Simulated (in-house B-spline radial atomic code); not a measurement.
Whole-atom quantities along the 41-electron series, configuration [Kr] 4d5. Breit and QED terms are first order and not part of the total energy; the density at the nucleus is averaged over the nuclear charge. Computed with a radial B-spline atomic code at the basis-set limit: Dirac-Hartree-Fock, average of the configuration, finite nuclei.

```tsv
ion	Z	E/Z² (Eh)	Σ<r²> (bohr²)	n(0)/Z³ (bohr⁻³)	Lamb diamagnetic shielding (ppm)	repulsion over attraction	Breit energy (eV)	self-energy (eV)	vacuum polarisation (eV)	Dirac less non-relativistic energy (Eh)
Pb41+	82	-2.9533	2.5725	4.4747	10243	0.088806	647.53	571.3	-115.65	-1390.64
Bi42+	83	-2.9671	2.4833	4.6705	10430.3	0.087621	675.36	599.97	-123.28	-1470.66
Po43+	84	?	?	?	?	?	?	?	?	?
At44+	85	-2.9947	2.3177	5.1054	10813.4	0.085303	733.73	661.12	-140.01	-1642.31
Rn45+	86	?	?	?	?	?	?	?	?	?
Fr46+	87	-3.0224	2.1673	5.5253	11207.9	0.083053	795.84	727.71	-158.78	-1830.11
Ra47+	88	-3.0363	2.0973	5.7776	11410.1	0.08195	828.4	763.25	-169.12	-1930.74
Ac48+	89	-3.0504	2.0304	6.0876	11616	0.080858	862	800.38	-180.22	-2036.28
Th49+	90	-3.0644	1.9664	6.3199	11824.7	0.079787	896.6	839.15	-191.79	-2146.11
Pa50+	91	?	?	?	?	?	?	?	?	?
U51+	92	-3.0928	1.8467	6.9207	12254.1	0.077677	969.15	922.04	-217.44	-2381.64
```

Q: Fill in the row of Po43+.

A: E/Z² (Eh): -2.9809; Σ<r²> (bohr²): 2.3985; n(0)/Z³ (bohr⁻³): 4.8685; Lamb diamagnetic shielding (ppm): 10620.3; repulsion over attraction: 0.086454; Breit energy (eV): 704.08; self-energy (eV): 629.89; vacuum polarisation (eV): -131.36; Dirac less non-relativistic energy (Eh): -1554.43.

Q: Fill in the row of Rn45+.

A: E/Z² (Eh): -3.0085; Σ<r²> (bohr²): 2.2407; n(0)/Z³ (bohr⁻³): 5.2765; Lamb diamagnetic shielding (ppm): 11008.8; repulsion over attraction: 0.084172; Breit energy (eV): 764.28; self-energy (eV): 693.69; vacuum polarisation (eV): -149.04; Dirac less non-relativistic energy (Eh): -1733.89.

Q: Fill in the row of Pa50+.

A: E/Z² (Eh): -3.0786; Σ<r²> (bohr²): 1.9052; n(0)/Z³ (bohr⁻³): 6.6893; Lamb diamagnetic shielding (ppm): 12038.2; repulsion over attraction: 0.078721; Breit energy (eV): 932.37; self-energy (eV): 879.69; vacuum polarisation (eV): -204.43; Dirac less non-relativistic energy (Eh): -2261.74.

Q: With what power of Z does the column «Dirac less non-relativistic energy (Eh)» change over this range?

A: A fit of the logarithm of its size against log Z from Z = 82 to 92 has slope 4.68. An unscreened hydrogenic electron would give 4 at low Z; screening and relativity both raise the apparent power.

Time and hardware: 22 timed runs behind this needed 0.04 to 0.77 s of wall time each (median 0.2 s), on one thread (processor not recorded).
